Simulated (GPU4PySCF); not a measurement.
Pt(MeCp)(Me)3 (C₉H₁₆Pt), SMILES C[c-]1cccc1.[CH3][Pt+]([CH3])[CH3] (of its parts, which are bonded in the computed structure), neutral, multiplicity 1. Atoms are numbered in the order given.

```xyz
26

Pt    -0.5269     0.0369    -0.1569
C      2.6453    -0.0324     1.2028
C      1.8539    -0.3208    -0.0303
C      1.6002     0.5841    -1.0963
C      0.8567    -0.1087    -2.1045
C      0.6348    -1.4262    -1.6527
C      1.2348    -1.5591    -0.3613
H      3.6954    -0.2978     1.0553
H      2.2750    -0.6038     2.0541
H      2.6037     1.0259     1.4606
H      1.9506     1.6020    -1.1518
H      0.5234     0.3059    -3.0416
H      0.0980    -2.1962    -2.1822
H      1.2620    -2.4545     0.2381
C     -0.7615     0.6816     1.7953
H     -1.7708     1.0370     1.9894
H     -0.0553     1.4938     1.9698
H     -0.5384    -0.1507     2.4631
C     -2.2683    -1.0517     0.1272
H     -2.9487    -0.5456     0.8084
H     -2.0002    -2.0230     0.5425
H     -2.7596    -1.1873    -0.8361
C     -1.7797     1.6029    -0.6847
H     -1.2255     2.5377    -0.6031
H     -2.6553     1.6468    -0.0410
H     -2.1008     1.4558    -1.7158
```
Charge 0, spin multiplicity 1.

The structure is a stationary point at B3LYP-D3(BJ)/def2-TZVP. The spin state was assumed, not searched. The isomer is the one that the SMILES or the coordinates give; other isomers of the formula were not compared. The def2 effective core potentials stand for the cores of Pt; spin–orbit coupling is left out.

Two levels are set side by side: PBE-D3(BJ)/def2-TZVP (GPU4PySCF) and B3LYP-D3(BJ)/def2-TZVP (GPU4PySCF). Each level has its own optimised geometry; the coordinates shown are those of the second. Frequencies come from the Hessian of GPU4PySCF at each geometry. Differences are taken from unrounded values.

```
quantity                            B3LYP-D3(BJ)  PBE-D3(BJ)  PBE-D3(BJ) minus B3LYP-D3(BJ)
----------------------------------  ------------  ----------  -----------------------------
mean bond length (Å)                       1.473       1.473                          0.000
bond Pt1–C3 (Å)                            2.411       2.374                         -0.036
bond Pt1–C4 (Å)                            2.389       2.355                         -0.034
bond Pt1–C5 (Å)                            2.393       2.351                         -0.043
bond Pt1–C6 (Å)                            2.393       2.350                         -0.043
bond Pt1–C7 (Å)                            2.386       2.352                         -0.034
bond Pt1–C15 (Å)                           2.069       2.070                          0.001
bond Pt1–C19 (Å)                           2.073       2.074                          0.001
bond Pt1–C23 (Å)                           2.074       2.075                          0.001
bond C2–C3 (Å)                             1.493       1.495                          0.002
bond C3–C4 (Å)                             1.421       1.430                          0.009
bond C3–C7 (Å)                             1.423       1.433                          0.009
bond C4–C5 (Å)                             1.432       1.439                          0.008
bond C5–C6 (Å)                             1.410       1.420                          0.010
bond C6–C7 (Å)                             1.430       1.438                          0.008
bond C2–H8 (Å)                             1.093       1.101                          0.008
bond C2–H9 (Å)                             1.090       1.098                          0.008
highest harmonic wavenumber (cm⁻¹)          3255        3184                            -70
mean harmonic wavenumber (cm⁻¹)             1346        1310                            -36
zero-point energy (kcal/mol)              138.57      134.85                          -3.72
```
